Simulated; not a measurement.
Results of a calculation; reference values are marked as such.
The nobelium ion No20+, configuration [Hg] 5f2. Code: a radial shooting solver on a logarithmic mesh with Libxc functionals. Model: scalar-relativistic Kohn-Sham, exchange-only LDA, spin-polarised, spherical densities, point nucleus; open shells are filled with parallel spins first (spin-orbit coupling, left out, can overturn this in heavy ions).

Normalised radial functions P(r) = r R(r), r in bohr:

```
   r/bohr * 5p up, o 5f up, + 5f down (the largest magnitude, 1.58, reaches the edge; | marks zero, & curves that meet)
0.0008561                             &
0.0009887                             &
 0.001133                             &
 0.001298                             &
 0.001487                             &
 0.001717                             &
 0.001967                             &
 0.002254                             &*
 0.002603                             &*
 0.002982                             &*
 0.003417                             &*
 0.003946                             &*
 0.004521                             & *
 0.005179                             & *
 0.005934                             & *
 0.006853                             &  *
 0.007851                             &  *
 0.008995                             &   *
  0.01039                             &    *
   0.0119                             &    *
  0.01363                             &     *
  0.01575                             &      *
  0.01804                             &       *
  0.02067                             &       *
  0.02368                             &       *
  0.02735                             &       *
  0.03133                             &       *
   0.0359                             &      *
  0.04146                             |&   *
   0.0475                             |&*
  0.05441                            *| &
  0.06284                        *    | &
    0.072                     *       |  &
  0.08249                   *         |   &
   0.0945                  *          |     &
   0.1091                   *         |       &
    0.125                      *      |        &
   0.1433                           * |          &
   0.1654                             |    *      &
   0.1895                             |           *&
   0.2172                             |            &  *
   0.2508                             |          &    *
   0.2873                             |      &   *
   0.3292                             | &*
   0.3771                      *   &  |
   0.4356            *      &         |
    0.499     *       &               |
   0.5717  *      &                   |
   0.6603    *  &                     |
   0.7564       & *                   |
   0.8667         &     *             |
    1.001             &      *        |
    1.147                 &       *   |
    1.314                      &    * |
    1.505                         &  *|
    1.738                           & *
    1.991                            &*
    2.282                             &
    2.635                             &
    3.019                             &
```

5p up: eigenvalue -740.29 eV, 3 radial nodes at r = 0.0519, 0.148, 0.345 bohr, <r> = 0.602 bohr, 90 % of the charge inside 0.849 bohr. 5f up: eigenvalue -415.28 eV, 1 radial node at r = 0.349 bohr, <r> = 0.759 bohr, 90 % of the charge inside 1.11 bohr. 5f down (empty): eigenvalue -412.95 eV, 1 radial node at r = 0.349 bohr, <r> = 0.760 bohr, 90 % of the charge inside 1.11 bohr.

The calculation behind this took 0.36 s on one thread (processor not recorded).
